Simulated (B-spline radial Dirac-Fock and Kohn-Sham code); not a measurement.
# Bk³⁺: non-radiative channels of the 2s vacancy

System: Bk³⁺, configuration [Rn] 5f8, inside a Watson sphere of charge -3 and radius 1.8 Å (a model of the Madelung potential; inside it an electron's potential energy is raised by 24.0 eV).

Method: independent-particle radiative and Coulomb Auger rates from relativistic LDA hole-state orbitals, with Dirac-Fock energies. Computed with a B-spline atomic structure program. Kinetic energies are configuration averages from the vacuum level; the two-hole energies are estimated from single-hole states.

```
transition  kinetic energy (eV)  width (meV)  share (%)
   L1-L2N7                339.8          265        1.9
   L1-L3M3                708.9          426        3.1
   L1-L3M4               1315.4         3400       24.6
   L1-L3M5               1554.3         4060       29.4
   L1-L3N4               4804.3          550        4.0
   L1-L3N5               4864.4          640        4.6
   L1-L3N6               5259.2          337        2.4
   L1-L3N7               5275.2          400        2.9
   L1-M1M3              13634.1          253        1.8
   L1-M4M5              16660.7          281        2.0
```

Coster-Kronig rates are the weakest part of this model and often come out 1.5 to 2.5 times too large. The listed channels hold 77 % of the non-radiative rate. Summed by principal shells, of 13.8 eV in all: LLM 57.2 %, LLN 20.7 %, LMM 10.3 %, LLO 4.8 %, LMN 4.6 %, LMO 1.0 %.
